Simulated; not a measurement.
## Worked example: the step energy

An elementary step of CH4BFO, singlet (CH₄BFO ([CH3][B]([OH])[F]) → BOF + CH₄; B–C, O–H broken or loosened, C–H formed or tightened). “Start” and “end” are the PBE0-D4/def2-TZVP structures reached by relaxing down either side of its saddle point, with the molecules still in contact.

Program: an electronic-structure code. Basis: def2-TZVPP and def2-QZVPP. Cores are frozen in the correlated methods.

Energies in eV:

| quantity | end | start |
| --- | --- | --- |
| Hartree–Fock, triple zeta (X = 3) | -6513.85075 | -6515.04042 |
| Hartree–Fock, quadruple zeta (X = 4) | -6514.17288 | -6515.34559 |
| MP2 correlation, X = 3 | -20.85603 | -20.74382 |
| MP2 correlation, X = 4 | -22.51799 | -22.42356 |
| CCSD(T) correlation, X = 3 | -22.07610 | -22.02862 |

Problem. Work out the step energy at the basis limit: extrapolate Hartree–Fock as E(X) = E∞ + A exp(−7.88 √X) and the MP2 correlation as E(X) = E∞ + B X^−2.97 (the exponents that Neese and Valeev fitted for def2-TZVPP and QZVPP), then add CCSD(T) − MP2 in triple zeta.

Solution. Each step is linear, so take the differences first (end − start): Hartree–Fock 1.18967 (X = 3) and 1.17271 (X = 4); MP2 correlation -0.11221 and -0.09443; CCSD(T) correlation -0.04748.
Two points give E∞ = E(4) + w [E(4) − E(3)], with w = 1/(exp(7.88 (2 − √3)) − 1) = 0.1377 for Hartree–Fock and w = 1/((4/3)^2.97 − 1) = 0.7407 for the correlation.
Hartree–Fock: 1.17271 + 0.1377 × (-0.01696) = 1.1704 eV.
MP2 correlation: -0.09443 + 0.7407 × 0.01778 = -0.0813 eV.
CCSD(T) − MP2: -0.04748 − (-0.11221) = 0.0647 eV.
Sum: 1.1704 + (-0.0813) + 0.0647 = 1.1538 eV, or 26.61 kcal/mol. Plain CCSD(T) in triple zeta gives 1.1422 eV, so the larger basis shifts the result by 0.0116 eV.

The T1 diagnostic stays at or below 0.016.

Labels in which every atom is bracketed show which atoms are joined, not bond orders.

For scale, one of the runs: CCSD(T)/def2-TZVPP, 180 basis functions, launched by `dft run in.yaml --threads 2 --pin off --events-out ev --progress --plain --max-ram 4352MiB`. Hardware: 2 CPU threads of an Arm Neoverse V2, shared host. Wall time 53 s; peak host memory 1.9 GiB.
